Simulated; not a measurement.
Consider the hydrogenolysis of a B–N bond: `NB1OCO1` + H₂ → `B1OCO1` + NH₃.

Isolated molecules relaxed with PBE0-D4/def2-TZVP; ΔE leaves out vibrations. CCSD(T)/CBS adds triple-zeta CCSD(T) − MP2 to the extrapolated MP2 energy (def2 sets, frozen cores). This one scheme is used for every species. Functionals use def2-TZVPP. HSE06 is defined as in plane-wave codes. Each species was taken in one conformer, which may not be the lowest.

```
             level  ΔE (kJ/mol)  difference from CCSD(T)/CBS
           BLYP-D4         77.2                          5.0
            B97M-V         77.5                          5.3
        r2SCAN0-D4         81.6                          9.4
          HSE06-D4         77.5                          5.3
            B2PLYP         73.7                          1.5
               PBE         72.4                          0.2
              PBE0         74.4                          2.2
     CCSD/def2-SVP         81.4                          9.2
CCSD(T)/def2-TZVPP         73.2                          1.0
    MP2/def2-QZVPP         77.2                          5.0
       CCSD(T)/CBS         72.2                            0
```

Largest T1 diagnostic among the species: 0.015.

In def2-TZVPP, CCSD(T) changes the Hartree–Fock value by +3.3 kJ/mol (the triples alone add +1.1 kJ/mol) and MP2 changes it by +8.1 kJ/mol. Leaving LDA and LC-ωPBE aside and taking each functional with its dispersion term where it has one, the values spread over 7.9 kJ/mol, from B2PLYP to r2SCAN0-D4. LDA lies +13.5 kJ/mol from PBE without D4.

CCSD(T)/CBS has its own doubt, a few kJ/mol and more with outer-core shells, so smaller differences from it don't rank the levels.

Wall times of runs on species here (2 to 9 atoms): CCSD(T)/def2-SVP single point (4 runs), 0.1 to 3.9 s each; LC-wPBE/def2-TZVPP single point (3 runs), 0.75 to 2.3 s each; CCSD(T)/def2-QZVPP single point (2 runs), 0.15 to 10 s each; PBE0-D4/def2-TZVP vibrational analysis (4 runs), 0.15 s to 1.8 min each. They ran on 2 threads of various AMD EPYC and Arm Neoverse processors (where recorded). Some hosts were shared with other jobs. The program was a development build.
